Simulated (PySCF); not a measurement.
Compound: BMe2(OAc), C4H9BO2.
Bonds: B1–C2, B1–C6, B1–O10, B1–O13, O10–C11, C11–C12, C11–O13. Hydrogens: H3, H4, H5 on C2; H7, H8, H9 on C6; H14, H15, H16 on C12.

Computed with PySCF, PBE0-D3(BJ)/def2-SVP geometry optimisation, gas phase.

(1) What internal coordinates does the optimisation give?

Results:

(1) 
```csv
bond,length (Å)
"B1–C2, B1–C6",1.582
"B1–O10, B1–O13",1.612
C2–H3 and 5 like bonds,1.102
"O10–C11, C11–O13",1.268
C11–C12,1.481
"C12–H14, C12–H15, C12–H16",1.098
```

Bonds in one row agree within 0.01 Å and their mean is given. A selection of angles:
```csv
angle,degrees
C2–B1–C6,121.4
C2–B1–O10,112.0
O10–B1–O13,80.3
B1–C2–H3,110.3
B1–C2–H5,113.2
H3–C2–H4,107.0
B1–C6–H8,110.5
B1–O10–C11,84.8
O10–C11–C12,124.9
O10–C11–O13,110.2
C11–C12–H14,110.1
H14–C12–H15,108.5
H14–C12–H16,111.1
```

Dihedral angles: C2–B1–O10–C11 -110° (anticlinal); C2–B1–O13–C11 110° (anticlinal); B1–O10–C11–C12 179° (antiperiplanar); O10–C11–O13–B1 0° (synperiplanar).

B1 (boron bonded to 2 C and 2 O) has angles from 80.3° to 121.4°. O10 (oxygen bonded to B and C) is bent (angle 84.8°).

Stationary, but not proved a minimum. The numbers are those of one conformer.

Run time: the PBE0-D3(BJ)/def2-SVP geometry optimisation behind this (16 atoms in its input) took 79 s (wall time) on one thread of Arm Neoverse V1, with a peak memory of 0.6 GiB. The host was shared with other jobs, which can slow a run.
